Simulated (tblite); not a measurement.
Species: C5H7FO3S.
Z-matrix (Å and degrees, GFN2-xTB geometry), rows numbered from 1:
```
C 
C   1  1.4845
C   2  1.3350  1  124.73
C   3  1.4409  2  122.82  1   179.72
C   4  1.3266  3  126.15  2  -179.82
F   5  1.3412  4  125.78  3    -0.17
S   5  1.7844  4  123.21  3  -179.11
O   7  1.4280  5  110.66  4  -133.50
O   7  1.4231  5  108.10  4    -0.24
O   7  1.6077  5  100.35  4   113.47
H   1  1.0866  2  111.50  3     2.10
H   1  1.0902  2  109.84  3  -118.79
H   1  1.0899  2  110.09  3   123.43
H   2  1.0822  1  115.93  3   179.78
H   3  1.0813  2  120.57  1    -0.24
H   4  1.0803  3  119.03  2     0.24
H  10  0.9591  7  109.49  5   102.95
```

Calculated harmonic vibrations of the isolated species, GFN2-xTB (tblite), most abundant isotopes, no scaling. Against measured fundamentals such values can be off by several per cent, at times by over 20. One conformer, not necessarily the lowest.

Harmonic wavenumbers (cm⁻¹): 32.8, 72.1, 79.4, 109.7, 164.8, 173.1, 184.5, 221.6, 259.6, 288.3, 345.2, 351.5, 401.3, 439.1, 489.6, 495.6, 541.5, 728.4, 762.1, 786.8, 876.6, 880.5, 957.1, 997.8, 1027.9, 1033.9, 1126.6, 1143.9, 1164.8, 1214.1, 1280.0, 1293.1, 1306.6, 1395.4, 1462.7, 1470.4, 1666.2, 1690.3, 2997.3, 3014.2, 3049.1, 3063.1, 3076.9, 3092.7, 3593.6.

A = 2826, B = 513.3, C = 476.4 MHz; mass 166.010 u (most abundant isotopes); point group C1, symmetry number 1.

**Question.** What is the zero-point energy?

**Answer.** ½Σν̃ = 25401 cm⁻¹ = 72.62 kcal/mol.

**Question.** Entropy at 400 K, 1 bar (ideal gas, RRHO, classical rotation)?

**Answer.** Translation 42.72, rotation 31.40, vibration 48.47: S = 122.6 cal/(mol K).

**Question.** And Cp and H(400 K) − H(0)?

**Answer.** Cp = 51.34 cal/(mol K), of which vibrations give 43.39 (their classical limit is 45 R = 89.4); H(400 K) − H(0) = 12.84 kcal/mol without the zero-point energy, 9.67 from vibrations.

**Question.** How do the functions run with temperature in this model?

**Answer.** 
```csv
T (K),S (cal/(mol K)),Cp (cal/(mol K)),H − H(0) (kcal/mol),G − H(0) (kcal/mol),ln q(vib)
50,62.0,14.7,0.54,-2.56,0.80
100,74.5,22.2,1.47,-5.99,2.39
298.15,108.8,42.8,8.04,-24.39,9.05
373.15,119.1,49.2,11.49,-32.94,11.41
500,134.8,58.2,18.34,-49.07,15.20
750,160.9,70.1,34.51,-86.14,21.99
1000,182.1,77.5,53.03,-129.10,28.01
```

q(vib) and H(0) count from the zero-point level.

**Question.** Which modes carry the vibrational entropy at 400 K?

**Answer.** 32.8 cm⁻¹: 6.24; 72.1 cm⁻¹: 4.67; 79.4 cm⁻¹: 4.48; 109.7 cm⁻¹: 3.85; 164.8 cm⁻¹: 3.06; 173.1 cm⁻¹: 2.96 cal/(mol K); the other 39 give 23.21 together.

**Question.** What must be added to the electronic energy to get the Gibbs energy at 400 K and 1 bar?

**Answer.** ZPE + [H(400 K) − H(0)] − T·S = 72.62 + 12.84 − 49.03 = 36.43 kcal/mol.

**Question.** Blend soft modes into free rotors: weight 1/[1 + (100 cm⁻¹/ν̃)⁴] for the oscillator and the rest for a rotor with moment μB/(μ + B), μ = h/(8π²ν), B = 10⁻⁴⁴ kg m². What vibrational entropy results?

**Answer.** 44.34 cal/(mol K) in place of 48.47, which changes −T·S at 400 K by +1.65 kcal/mol.

Hindered rotation and anharmonicity are outside this model. Other conformers, if any are populated, would add a mixing term that is left out. The structure is chiral; the term R ln 2 for an equal mix with its mirror image is left out.

The GFN2-xTB harmonic vibrations run behind this (17 atoms in its input) took 0.78 s (wall time) on one thread of Intel Xeon at 2.6 GHz. The host was shared, so the time is rough.
